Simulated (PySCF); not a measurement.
# How good is the calculation?

Geometry (Å), atoms numbered from 1 in this order:
```xyz
31

C    -5.6436    0.5373   -0.1890
C    -4.2063    0.6662    0.2895
C    -3.4336   -0.6446    0.1980
C    -2.0017   -0.5052    0.6775
Se   -0.9879   -2.1952    0.6284
Si   -0.2309   -2.0050   -1.4857
Cl   -1.7334   -1.9891   -2.9059
Cl    0.9187   -3.6961   -1.7704
Se    0.9326   -0.1190   -1.8829
C     2.3314   -0.4574   -0.5354
C     3.3170    0.6956   -0.4992
C     4.4347    0.4652    0.5120
C     5.4357    1.6084    0.5605
H    -6.1826    1.4938   -0.1155
H    -6.1978   -0.2047    0.4079
H    -5.6852    0.2104   -1.2402
H    -3.6836    1.4369   -0.3040
H    -4.1913    1.0285    1.3328
H    -3.9452   -1.4221    0.7909
H    -3.4371   -1.0053   -0.8434
H    -1.4346    0.2348    0.0906
H    -1.9542   -0.1918    1.7316
H     1.8328   -0.5983    0.4347
H     2.8271   -1.4001   -0.8099
H     3.7536    0.8426   -1.5025
H     2.7843    1.6314   -0.2556
H     3.9926    0.3118    1.5119
H     4.9556   -0.4766    0.2661
H     5.9165    1.7599   -0.4191
H     6.2315    1.4167    1.2957
H     4.9470    2.5561    0.8373
```

The experiment to reproduce: δ ⁷⁷Se Se5/Se9 44.0; δ ²⁹Si Si6 -3.1 ppm (measured; solution; U. Herzog, Habilitationsschrift, TU Bergakademie Freiberg, 2002/2003).

Method: structure optimised with PBE0-D3(BJ)/def2-SVP, shielding tensors at HF/pcSseg-1 (GIAO), in PySCF (one conformer, in vacuum, no relativistic terms, averaged over atoms made equivalent by symmetry, fast rotation or ring inversion).

Question: Set the calculated values beside the experiment.

Answer: 
Reference values: measured (solution; U. Herzog, Habilitationsschrift, TU Bergakademie Freiberg, 2002/2003).
```tsv
atoms	quantity	reference	computed
Se5/Se9	δ ⁷⁷Se vs Me2Se	44.0	-43.4
Si6	δ ²⁹Si vs TMS	-3.1	60.0
```

Computed shifts are σ(ref) − σ with the named reference compound (TMS for H and C) calculated as an isolated molecule at the same level.

Relativistic effects, spin–orbit coupling among them, are left out; they matter for Se and for the light atoms bonded to it.

Time and hardware: the HF/pcSseg-1 NMR shielding run behind this (31 atoms in its input) took 88 s on 2 threads of Intel Xeon Platinum 8488C, with a peak memory of 3.2 GiB. The host was shared, so the time is rough.
